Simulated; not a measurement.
Geometry optimisation, RHF/def2-SVP.

Input file:

```yaml
crystal:
  periodic: [false, false, false]
  atoms:
    - { symbol: B, position_ang: [0.035728, 0.448923, 0.052017] }
    - { symbol: H, position_ang: [-0.356183, -1.255944, 1.698398] }
    - { symbol: O, position_ang: [1.118457, -0.201104, -0.463299] }
    - { symbol: H, position_ang: [0.960861, -0.783824, -1.18682] }
    - { symbol: O, position_ang: [-1.221577, 0.310145, -0.448645] }
    - { symbol: H, position_ang: [-1.32634, -0.291351, -1.166162] }
    - { symbol: O, position_ang: [0.236008, 1.310183, 1.098883] }
    - { symbol: Al, position_ang: [0.932918, 2.528389, 2.036633] }
    - { symbol: H, position_ang: [1.120599, 2.255921, 3.576967] }
    - { symbol: H, position_ang: [1.348904, 3.887493, 1.352809] }
    - { symbol: H, position_ang: [-0.257777, -0.641133, 2.040219] }
basis:
  gaussian: { orbitals: def2-SVP }
hamiltonian:
  xc: hf
relax:
  f_tol: 0.03
  max_steps: 50
```

Command:

```bash
$ dft run input.yaml --threads 2 --pin off --max-ram 3072MiB --backend cpu --events-out ev --progress --plain --runs-dir out
```

**Question.** Where does it end, and by what steps?

**Answer.** The run ended unconverged. The force dipped under the threshold on the way, but the program's further checks kept it going. After 49 steps the energy has fallen by 0.300 eV; H2 moved furthest, 1.79 Å.

```csv
step,energy less start (eV),largest force component (eV/Å),accepted
0,0.0000,1.515,yes
2,-0.2165,0.267,yes
4,-0.2565,0.058,yes
6,-0.2670,0.266,yes
8,-0.2664,0.383,no
10,-0.2690,0.286,no
12,-0.2736,0.060,yes
14,-0.2744,0.094,yes
16,-0.2748,0.055,yes
18,-0.2757,0.145,yes
20,-0.2771,0.235,yes
22,-0.2787,0.134,yes
24,-0.2848,0.293,yes
26,-0.2861,0.313,no
28,-0.2893,0.070,no
30,-0.2917,0.012,yes
32,-0.2930,0.179,no
34,-0.2950,0.048,yes
36,-0.2968,0.095,yes
38,-0.2980,0.005,yes
40,-0.2971,0.248,no
42,-0.2987,0.058,yes
44,-0.2998,0.063,yes
46,-0.3002,0.043,yes
48,-0.3005,0.046,yes
49,-0.3005,0.073,no
```

```xyz
11
Properties=species:S:1:pos:R:3
B 0.408 0.675 -0.135
H -1.512 -2.162 2.726
O 1.268 0.388 -1.156
H 1.009 -0.297 -1.748
O -0.779 0.015 0.029
H -0.983 -0.653 -0.602
O 0.735 1.637 0.733
Al 1.149 2.835 1.841
H 1.943 2.424 3.133
H 0.726 4.320 1.535
H -1.372 -1.614 2.234
```

The run took 47 s on 2 threads of Arm Neoverse V2, with other jobs on the host, peak memory 0.2 GiB.
